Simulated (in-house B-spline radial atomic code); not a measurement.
# Ionising Cm²⁺ with different functionals

Computed with a B-spline radial code for spherical atoms: scalar-relativistic (spin-free X2C) Hamiltonian, Fermi nucleus of rms radius 5.81532 fm, spin-polarised at highest spin, spherical fractional occupations for the functionals, and exact exchange of hybrids averaged over the configuration. The ionisation energy is the difference of two self-consistent energies, [Rn] 5f8 → [Rn] 5f7, without Breit or QED terms; ε is the level of the shell that loses the electron (its least bound occupied spin orbital). There is no spin-orbit coupling in this Hamiltonian.

```csv
method,rung,ΔSCF (eV),-ε(5f) (eV)
PBE0,global hybrid,20.45,16.21
B3LYP,global hybrid,20.71,16.02
TPSSh,global hybrid,20.54,14.97
BHandHLYP,global hybrid,19.63,17.65
r2SCAN0,global hybrid,19.65,15.49
B97-1,global hybrid,?,?
HSE06,range-separated hybrid,?,?
wB97X,range-separated hybrid,20.22,18.59
CAM-B3LYP,range-separated hybrid,20.55,17.79
LC-wPBE,range-separated hybrid,20.58,19.12
```

Q: What does HSE06 give?

A: ΔSCF 20.39 eV, and -ε(5f) = 15.74 eV.

Q: What does B97-1 give?

A: ΔSCF 20.56 eV, and -ε(5f) = 15.95 eV.

Q: Among the functionals, which spreads more, the ΔSCF values or the orbital energies?

A: The orbital energies: ΔSCF values span about 1.08 eV and the orbital energies 4.16 eV.

Q: How do they compare with the NIST value?

A: NIST lists 20.1 eV ± 0.4 (semi-empirical, ground level to ground level). Errors run from -0.47 to +0.61 eV; all lie within about twice that uncertainty, so the table can't rank the methods.

Time and hardware: 10 timed runs behind this needed 1 to 6 s of wall time each (median 1.4 s), on one thread (processor not recorded).
